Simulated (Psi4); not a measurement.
A dimer, F6Se ··· HCl (SMILES F[Se](F)(F)(F)(F)F and Cl), singlet; the first 7 atoms form monomer A.

```
9

F      0.7747    -0.4944    -1.4361
Se     0.0000     0.0000     0.0000
F      1.3569    -0.4970     0.9042
F     -0.6799    -1.5544     0.1670
F     -1.3569     0.4972    -0.9039
F      0.6802     1.5544    -0.1673
F     -0.7750     0.4943     1.4360
Cl    -3.4658    -0.6973     0.8596
H     -4.6880    -0.9901     1.1129
```

### Question
What interaction energy does SAPT0/jun-cc-pVDZ, frozen core run with Psi4 1.11 give, and which attractive term is the largest?

### Answer
Total 11.37 kJ/mol: electrostatics -4.88, exchange 24.96, induction -1.14, dispersion -7.56. The most attractive term is dispersion.
